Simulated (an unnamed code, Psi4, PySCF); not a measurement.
C4H10GaN (SMILES CC#N.[CH3][GaH][CH3]), singlet, geometry from GFN2-xTB (such geometries of metal compounds can be far from the true shape), atoms displaced at random by about 0.03 Å a coordinate. Base run: HF/STO-3G, gradient in PySCF.

Here is a job for PySCF.
```python
from pyscf import gto, scf

mol = gto.Mole()
mol.atom = '''
    Ga   -0.68541506    0.65559036    0.22246449
    H    -1.76987763   -0.32023779    0.70556516
    C     0.36166801    1.68992531    1.60908257
    H     0.61293356    1.02458935    2.43727874
    H    -0.13571241    2.55333973    2.00828731
    H     1.27592285    2.01900113    1.23350732
    C    -0.84587593    1.32128846   -1.72459525
    H    -1.45791192    2.17128031   -1.75664119
    H    -1.19114621    0.55723827   -2.37610309
    H     0.17468961    1.68430949   -2.06137942
    C     1.67509437   -3.29340427   -0.36321643
    C     1.06283218   -1.99954190   -0.25809152
    N     0.65980905   -0.96236814   -0.12666478
    H     2.04971722   -3.62455495    0.54798645
    H     2.53405820   -3.15930312   -1.00696785
    H     1.01102397   -3.93071418   -0.83356134
'''
mol.basis = 'sto-3g'
mol.verbose = 4
mol.build()

mf = scf.RHF(mol)
mf.kernel()
g = mf.nuc_grad_method()
grad = g.kernel()
```

Programs used: unnamed code, Psi4, PySCF; a row that names a program was run with it.

The coordinate followed is x of atom 15.

The base run was repeated with changes; each row names its change, and settings that it needs were set with it.

```tsv
change	dE/dx (Eh/bohr)	net force (Eh/bohr)
base	-0.006038	0.000000
conv_tol = 1e-4	-0.006040	0.000000
code = psi4	-0.006037	0.000000
conv_tol = 1e-11	-0.006038	0.000000
conv_tol = 1e-6	-0.006038	0.000000
finite difference step (bohr) = 0.2; conv_tol = 1e-11	-0.009293	-
finite difference step (bohr) = 1e-4; conv_tol = 1e-11	-0.006038	-
finite difference step (bohr) = 1e-3; conv_tol = 1e-11	-0.006038	-
finite difference step (bohr) = 0.05; conv_tol = 1e-11	-0.006242	-
code = unnamed	-0.006038	0.000000
density fitting = on	-0.006037	0.000000
density fitting = on; auxbasis_response = off	-0.006063	0.000640
```

The net force is zero for an exact gradient.
